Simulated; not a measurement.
Results of a calculation; reference values are marked as such.
All-electron atom: neutral silicon in [Ne] 3s2 3p2. Level of theory: scalar-relativistic Kohn-Sham, TASK exchange with Perdew-Wang LDA correlation, spin-unpolarised, spherical densities, finite nucleus; meta-GGA in the generalised Kohn-Sham scheme; Fermi nuclear charge, rms radius 3.1224 fm (a radial shooting solver on a logarithmic mesh with Libxc functionals).

Unscreened Slater integrals over Kohn-Sham orbitals (hartree).

integral,value
"F0(3p,3p)",0.33309
"F2(3p,3p)",0.16833
"F0(3p,3s)",0.36303
"G1(3p,3s)",0.23706
"F0(3p,2p)",0.45481
"F2(3p,2p)",0.058945
"G0(3p,2p)",0.022666
"G2(3p,2p)",0.021560
"F0(3p,2s)",0.45200
"G1(3p,2s)",0.017465
"F0(3s,3s)",0.40291
"F0(3s,2p)",0.53778
"G1(3s,2p)",0.031388
"F0(3s,2s)",0.53515
"G0(3s,2s)",0.025125
"F0(2p,2p)",1.7210
"F2(2p,2p)",0.79078
"F0(2p,2s)",1.6489
"G1(2p,2s)",0.98442
"F0(2s,2s)",1.6023

Derived for the open shells (J is the average intra-shell exchange parameter used in DFT+U). 3p: J = F2/5 = 0.03367 hartree; in LS coupling 1D lies 6 F2/25 = 0.04040 hartree above 3P.

The calculation behind this took 0.19 s on one thread (processor not recorded).
